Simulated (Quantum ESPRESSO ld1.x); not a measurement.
One sound ld1.x (Quantum ESPRESSO 7.5) input for neutral californium gives E = -32929.854 hartree in 38 iterations:

```
 &input
    zed=98.0,
    iswitch=1,
    rel=1,
    lsd=1,
    dft='SLA-VWN',
    config='[Rn] 5f10 7s2',
    verbosity='high',
    prefix='ld1',
    max_out_wfc=37,
    file_charge='ld1.rho',
 /
```

Changed or added lines, one case at a time, and what came of them:

- dx=0.002: refused. The program stops in do_mesh with "ndmx is too small": the mesh holds 3500 points at most, so dx, xmin and rmax must fit that.
- config='[Rn] 5f10 7s2 8s1': refused. The program stops in el_config with "wrong main quantum number": the config string takes n from 1 to 7 alone.
- isic=1 latt=1: refused. The program stops in ld1_readin with "isic and latter correction not allowed": the two corrections exclude each other.
- zed=104.0: refused. The program stops in ld1_readin with "wrong nuclear charge zed: 104.00": zed must lie above 0 and at most 103.
- atom='Cf': harmless. atom and zed name the same element, and the result equals that of the sound run.
- rel=2 relpert=.true. (without lsd): refused. The program stops in ld1_readin with "perturbative SO-splitting for AE calculations with rel=0 only": the perturbative correction needs rel = 0.
- dx=0.2: inaccurate. The radial step is too large to integrate the orbitals; the run ends without a warning, but the energy is off by +0.2051 hartree against the default mesh.
